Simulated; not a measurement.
Problem. These are the eigenvalues of the occupied orbitals of an atom or ion with whole-number occupations (hartree). Method: scalar-relativistic Kohn-Sham, TASK exchange with Perdew-Wang LDA correlation, spin-unpolarised, spherical densities, finite nucleus; meta-GGA in the generalised Kohn-Sham scheme; Fermi nuclear charge, rms radius of each element as measured or else 0.836 A^(1/3) + 0.57 fm; computed with a radial shooting solver on a logarithmic mesh with Libxc functionals.

orbital  eigenvalue
1s        -3832.135
2s        -706.6411
2p        -595.8434
3s        -176.5768
3p        -145.3574
3d        -116.2363
4s        -44.34058
4p        -34.07721
4d        -23.04451
4f        -11.09499
5s        -10.06137
5p         -6.96259
5d         -3.52939
6s         -2.22335
6p         -1.46463

Which element is it, and in what charge state? The configuration may be excited.

Solution. Z = 88, radium, charge +3: Ra3+ in [Hg] 6p5. The list shows which subshells hold electrons but not how many an open one holds; the 1s level, -3832.1 hartree, gives Z - s = 87.5 by -(Z - s)^2/2, which with screening and relativity narrows Z to a few neighbours, and the depths of the outer levels then fix element, charge and occupations together.

The calculation behind this took 0.19 s of wall time on one thread (processor not recorded).
